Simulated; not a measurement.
C$_{6}$H$_{7}$, charge +1, singlet, geometry from GFN2-xTB (a state made from the parent by changing its charge), with bond 12-5 at 2.4 times its length; CASSCF(4,6)/STO-3G.

Here is a job for the program.
Input:
```yaml
crystal:
  periodic: [false, false, false]
  atoms:
    - {symbol: C, position_ang: [0.53210466, -1.13903499, 0.28062198]}
    - {symbol: C, position_ang: [-0.72523965, -1.29875746, 0.37893183]}
    - {symbol: C, position_ang: [-1.34150147, -0.04472131, -0.33051733]}
    - {symbol: C, position_ang: [-0.51595827, 1.21928040, -0.06495872]}
    - {symbol: C, position_ang: [0.96037321, 1.01478643, -0.15388653]}
    - {symbol: C, position_ang: [1.51217409, -0.20812101, 0.04177402]}
    - {symbol: H, position_ang: [-1.36750127, -2.06933325, 0.75653427]}
    - {symbol: H, position_ang: [-1.42314231, -0.25204875, -1.40103710]}
    - {symbol: H, position_ang: [-2.34622427, 0.04763050, 0.08504419]}
    - {symbol: H, position_ang: [-0.82439832, 1.99285492, -0.77127799]}
    - {symbol: H, position_ang: [-0.72180368, 1.60451149, 0.94356853]}
    - {symbol: H, position_ang: [2.48443484, 3.01427916, -0.79849223]}
    - {symbol: H, position_ang: [2.55595568, -0.43211573, -0.10215099]}
basis:
  gaussian:
    orbitals: STO-3G
hamiltonian:
  xc: hf
total_charge: 1
magnetization: {spin_polarized: false}
correlation: {active_space: {window: {electrons: 4, orbitals: 6}}}
```

What the program printed (banner, timings and long lists left out):

```
Functional definition: HF
520 factors; integrals over basis functions are off by at most 3.9e-5 eV
mean field evaluation 1: about -6196.2229 eV, gradient 1.9e1 eV
mean field evaluation 2: about -6196.5018 eV, gradient 1.9e1 eV
mean field evaluation 4: about -6199.0019 eV, gradient 5.1e0 eV
mean field evaluation 8: about -6199.1762 eV, gradient 1.6e-1 eV
mean field evaluation 16: about -6189.3841 eV, gradient 1.1e1 eV
mean field evaluation 32: about -6195.4452 eV, gradient 8.0e0 eV
mean field evaluation 64: about -6195.6199 eV, gradient 1.3e-1 eV
mean field -6199.17371642 eV, -227.8154321275 hartree, gradient 2.8e-6 eV, S^2 0.000000; 4 other end points of the search recorded, 0 dependent functions left out
reference -6199.17371642 eV, -227.8154321275 hartree; 21, 21 occupied and 16, 16 virtual orbitals, 520 factors
state -6204.64386638 eV, -228.0164564309 hartree
Total energy: -6204.64386638 eV, -228.0164564309 hartree
```
